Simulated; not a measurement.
All-electron atom: Ir2+ in [Xe] 4f14 5d7.

Calculated with a radial shooting solver on a logarithmic mesh with Libxc functionals: scalar-relativistic Kohn-Sham, LDA (Slater exchange, Perdew-Wang correlation), spin-polarised, spherical densities, point nucleus; open shells are filled with parallel spins first (spin-orbit coupling, left out, can overturn this in heavy ions).

Energy parts (eV):
total: -484812.09
kinetic: 539000.82
electron-nucleus: -1202068.35
Hartree: 187387.27
exchange-correlation: -9131.83

Orbitals (lengths in bohr, moments of r in powers of bohr):
| orbital | occ. | eigenvalue (eV) | <r^2> | <1/r> |
|---|---|---|---|---|
| 1s up | 1 | -76094.21 | 0.0004198 | 92.18 |
| 1s down | 1 | -76094.21 | 0.0004198 | 92.18 |
| 2s up | 1 | -13327.31 | 0.006422 | 21.59 |
| 2s down | 1 | -13327.13 | 0.006422 | 21.59 |
| 2p up | 3 | -11583.95 | 0.005366 | 19.35 |
| 2p down | 3 | -11583.80 | 0.005366 | 19.35 |
| 3s up | 1 | -3130.314 | 0.04154 | 7.998 |
| 3s down | 1 | -3130.223 | 0.04154 | 7.998 |
| 3p up | 3 | -2620.677 | 0.04248 | 7.334 |
| 3p down | 3 | -2620.581 | 0.04248 | 7.334 |
| 3d up | 5 | -2059.027 | 0.03518 | 6.916 |
| 3d down | 5 | -2058.888 | 0.03518 | 6.916 |
| 4s up | 1 | -681.1143 | 0.2025 | 3.419 |
| 4s down | 1 | -680.9245 | 0.2025 | 3.419 |
| 4p up | 3 | -513.9225 | 0.2311 | 3.095 |
| 4p down | 3 | -513.7316 | 0.2311 | 3.095 |
| 4d up | 5 | -308.6583 | 0.2652 | 2.766 |
| 4d down | 5 | -308.4304 | 0.2650 | 2.767 |
| 5s up | 1 | -116.6364 | 1.075 | 1.378 |
| 5s down | 1 | -115.2967 | 1.068 | 1.384 |
| 4f up | 7 | -80.3873 | 0.3524 | 2.314 |
| 4f down | 7 | -80.0402 | 0.3497 | 2.319 |
| 5p up | 3 | -73.4202 | 1.455 | 1.166 |
| 5p down | 3 | -71.7926 | 1.446 | 1.172 |
| 5d up | 5 | -25.4776 | 3.057 | 0.8043 |
| 5d down | 2 | -23.6854 | 3.139 | 0.7997 |
| 6s up | 0 | -22.3708 | 7.069 | 0.5051 |
| 6s down | 0 | -21.1882 | 7.383 | 0.4929 |
| 6p up | 0 | -14.5688 | 11.10 | 0.4001 |
| 6p down | 0 | -13.8273 | 11.78 | 0.3863 |
| 6d up | 0 | -6.7911 | 28.75 | 0.2547 |
| 6d down | 0 | -6.5813 | 30.58 | 0.2466 |
| 5f up | 0 | -4.1756 | 45.97 | 0.1913 |
| 5f down | 0 | -4.0472 | 51.25 | 0.1781 |

The highest occupied level is 5d down at -23.685 eV. The density falls to 0.001 e/bohr^3 at r = 3.61 bohr. Summed over all electrons, <r^2> = 42.50 bohr^2, which gives a Langevin (diamagnetic) susceptibility term of -33.7 x 10^-6 cm^3/mol. For comparison, the ionisation energy in NIST's Atomic Spectra Database is 28 eV (theoretical). In exact Kohn-Sham theory the highest level is minus the ionisation energy, but local and semilocal functionals leave it too shallow, through self-interaction and a potential that decays too fast; potentials with the right tail come closer.

The calculation behind this needed 0.36 s of wall time on one thread (processor not recorded).
